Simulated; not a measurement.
`[CH3][Ga]([Cl])[I]`. Charge 0, multiplicity 1. I takes the def2 core potential.

```xyz
7

C    -0.697   -0.696    0.319
Ga    0.594    0.601   -0.352
Cl    0.687    1.128   -2.427
I     2.235    1.774    1.093
H    -0.182   -1.447    0.919
H    -1.419   -0.184    0.958
H    -1.219   -1.175   -0.510
```

Q: List the harmonic frequencies (cm⁻¹, unscaled) at PBE0-D4/def2-TZVP. (An estimate is asked.)

A: the program gave: 9, 98, 128, 130, 243, 413, 593, 724, 764, 1223, 1442, 1443, 3065, 3154, 3174.

Wall times of runs on this molecule (7 atoms): PBE0-D4/def2-TZVP relaxation, 43 s; PBE0-D4/def2-TZVP vibrational analysis, 4.1 min. They ran on 2 threads (processor not recorded). The program was a development build.
